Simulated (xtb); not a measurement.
xtb input (GFN-FF):

```bash
xtb mol.xyz --gfnff --opt tight --chrg 0 --uhf 4
```
mol.xyz:
```
3

W      0.00337264     0.00585587    -0.23953317
Cl     2.14739496     0.01666381     0.55239464
Cl    -2.16207586    -0.04215404     0.49027918
```

Output:

```
           -------------------------------------------------
          |                Calculation Setup                |
           -------------------------------------------------

          ==================== Thresholds ====================
          CN  :   150.00000
          rep :   500.00000
          disp:  2500.00000
          HB1 :   250.00000
          HB2 :   450.00000

          Pauling EN used:
          Z :17  EN :  3.16
          Z :74  EN :  1.70
          electric field strengths (au): 0.000

           -------------------------------------------------
          |           Force Field Initialization            |
           -------------------------------------------------

          distances ...
          ----------------------------------------
          generating topology and atomic info file ...
          pair mat ...
          computing topology distances matrix with Floyd-Warshall algo ...
          making topology EEQ charges ...
          #fragments for EEQ constrain: 1
          ----------------------------------------
          generating topology and atomic info file ...
          pair mat ...
          computing topology distances matrix with Floyd-Warshall algo ...
          making topology EEQ charges ...
          #fragments for EEQ constrain: 1
          rings ...
          # BATM   0
          # H in HB   0
          doing iterative Hueckel for 2 subsystem(s) ...

  atom   neighbors  erfCN metchar sp-hybrid imet pi  qest     coordinates
    1  W       2    1.91   0.02         2    2    0   0.332    0.006373    0.011066   -0.452652
    2  Cl      1    0.97   0.00         0    0    0  -0.166    4.057988    0.031490    1.043875
    3  Cl      1    0.97   0.00         0    0    0  -0.166   -4.085731   -0.079660    0.926493

          #atoms :   3
          #bonds :   2
          #angl  :   1
          #tors  :   0
          #nmol  :   1
          #optfrag :   1
           -------------------------------------------------
          |                   G F N - F F                   |
          |          A general generic force-field          |
          |                  Version 1.0.3                  |
           -------------------------------------------------
          Number of HB bonds (bound hydrogen)     0
          Number of HB bonds (unbound hydrogen)   0
          Number of XB bonds                      0

 E+G (total)                   0 d,  0 h,  0 min,  0.000 sec
 distance/D3 list               ...        0 min,  0.000 sec (  1.531%)
[...]
     iter. time                 ...        0 min,  0.000 sec
 * total energy  :    -0.2681680 Eh     change       -0.5429888E-06 Eh
   gradient norm :     0.0000625 Eh/α   predicted    -0.5804809E-06 (   6.90%)
   displ. norm   :     0.0056143 α      lambda       -0.1638021E-06
   maximum displ.:     0.0054038 α      in ANC's #1, #2, #3, ...

   *** GEOMETRY OPTIMIZATION CONVERGED AFTER 8 ITERATIONS ***

------------------------------------------------------------------------
 total energy gain   :        -0.0054576 Eh       -3.4247 kcal/mol
 total RMSD          :         0.4481617 a0        0.2372 Å
 total power (kW/mol):        -1.7910997 (step)********** (real)
------------------------------------------------------------------------

 ANCopt (total)                0 d,  0 h,  0 min,  0.001 sec
 optimizer setup                ...        0 min,  0.000 sec (  8.093%)
 model hessian                  ...        0 min,  0.000 sec ( 12.375%)
 ANC generation                 ...        0 min,  0.000 sec (  9.749%)
 coordinate transformation      ...        0 min,  0.000 sec (  3.028%)
 single point calculation       ...        0 min,  0.000 sec ( 17.505%)
 optimization log               ...        0 min,  0.000 sec ( 12.029%)
 hessian update                 ...        0 min,  0.000 sec (  1.941%)
 rational function              ...        0 min,  0.000 sec ( 13.558%)

================
 final structure:
================
3
 xtb: 6.7.1 (edcfbbe)
W            0.00613025676408        0.01064380857321       -0.43538294677572
Cl           1.91032038555459        0.01105294517562        0.64692227081209
Cl          -1.92775890231866       -0.04133111374884        0.59160132596363

 Bond Distances (Angstroems)
 ---------------------------
W1-Cl2=2.1903        W1-Cl3=2.1903        Cl2-W1=2.1903        Cl3-W1=2.1903
 W  Cl Rav=2.1903 sigma=0.0000  Rmin=2.1903  Rmax=2.1903     2

 selected bond angles (degree)
 --------------------
Cl3-W1-Cl2=122.41

 selected dihedral angles (degree)
 ---------------------------------

           -------------------------------------------------
          |                Final Singlepoint                |
           -------------------------------------------------
         :::::::::::::::::::::::::::::::::::::::::::::::::::::
         ::                     SUMMARY                     ::
         :::::::::::::::::::::::::::::::::::::::::::::::::::::
         :: total energy              -0.268168028637 Eh    ::
         :: gradient norm              0.000062507554 Eh/a0 ::
         ::.................................................::
         :: bond energy               -0.235775167371 Eh    ::
         :: angle energy               0.000026324899 Eh    ::
         :: torsion energy             0.000000000000 Eh    ::
         :: repulsion energy           0.010158761519 Eh    ::
         :: electrostat energy        -0.041109348750 Eh    ::
         :: dispersion energy         -0.001468598934 Eh    ::
         :: HB energy                  0.000000000000 Eh    ::
         :: XB energy                  0.000000000000 Eh    ::
         :: bonded atm energy          0.000000000000 Eh    ::
         :: external energy            0.000000000000 Eh    ::
         :: add. restraining           0.000000000000 Eh    ::
         :: total charge               0.000000000000 e     ::
         :::::::::::::::::::::::::::::::::::::::::::::::::::::

           -------------------------------------------------
          |                Property Printout                |
           -------------------------------------------------

molecular dipole:
                 x           y           z       tot (Debye)
 q only:        0.010       0.018      -0.726       1.845
           -------------------------------------------------
          |                Geometry Summary                 |
           -------------------------------------------------

      molecular mass/u    :      254.7476527
   center of mass at/Å    :        0.0019971       0.0034675      -0.1418356
  moments of inertia/u·Å² :        0.5696056E+02   0.2612289E+03   0.3181895E+03
rotational constants/cm⁻¹ :        0.2959527E+00   0.6453202E-01   0.5297985E-01

 * 2 selected distances

     #   Z          #   Z                                           value/Å
     1  74 W        2  17 Cl                                      2.1902798 (min)
     1  74 W        3  17 Cl                                      2.1902799 (max)

 * 1 distinct bonds (by element types)

   Z      Z             #   av. dist./Å        max./Å        min./Å
  17 Cl  74 W           2     2.1902799     2.1902799     2.1902798

optimized geometry written to: xtbopt.xyz

           -------------------------------------------------
          | TOTAL ENERGY               -0.268168028637 Eh   |
          | GRADIENT NORM               0.000062507554 Eh/α |
           -------------------------------------------------
########################################################################
[WARNING] Runtime exception occurred
-1- gfnff_setup: Could not read topology file.
########################################################################

------------------------------------------------------------------------
------------------------------------------------------------------------
 total:
 SCF:
 ANC optimizer:
Note: The following floating-point exceptions are signalling: IEEE_UNDERFLOW_FLAG IEEE_DENORMAL
normal termination of xtb
```
